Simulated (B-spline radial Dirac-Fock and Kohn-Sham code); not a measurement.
The Lr atom: differential elastic cross section for electrons at 543 eV

These are calculated numbers from a radial atomic solver; the model is relativistic (Dirac) partial waves in the static field of the Dirac-Fock atom with Furness-McCarthy exchange, without polarisation or absorption potentials.

The run's input, task.json:

```json
{"items": [{
  "Z": 103,
  "q": 0,
  "cfg": [[1, 0, 2], [2, 0, 2], [2, 1, 6], [3, 0, 2], [3, 1, 6], [3, 2, 10], [4, 0, 2], [4, 1, 6], [4, 2, 10], [4, 3, 14], [5, 0, 2], [5, 1, 6], [5, 2, 10], [5, 3, 14], [6, 0, 2], [6, 1, 6], [7, 0, 2], [7, 1, 1]],
  "A": 266,
  "rrms": 5.9465,
  "do": "elastic",
  "energies": [[543.0, 0]],
  "theta": [0, 10, 20, 30, 40, 50, 60, 70, 80, 90, 100, 110, 120, 130, 140, 150, 160, 170, 180]
}]}
```

Run with: `python xray2_run.py task.json out`

```csv
θ (°),dσ/dΩ (Å²/sr),Sherman function
0,92.9,0.000
10,6.64,-0.003
20,1.21,0.038
30,0.550,0.059
40,0.0753,-0.092
50,0.107,-0.104
60,0.266,0.057
70,0.158,0.166
80,0.00995,0.466
90,0.0640,-0.383
100,0.145,-0.228
110,0.0800,-0.246
120,0.00298,-0.444
130,0.0351,0.241
140,0.0576,0.133
150,0.00811,0.140
160,0.0526,-0.089
170,0.256,-0.020
180,0.383,0.000
```

The total elastic cross section is 4.67 Å², the first transport cross section 1.02 Å² and the second, weighted with (3/2) sin²θ, 1.38 Å². The mean deflection is ⟨1 − cos θ⟩ = 0.219, and 9.4 % of the collisions scatter beyond 90°.

On this grid of angles the cross section has minima near 40°, 80°, 120°, 150°, from interference among the few low partial waves with large phase shifts.
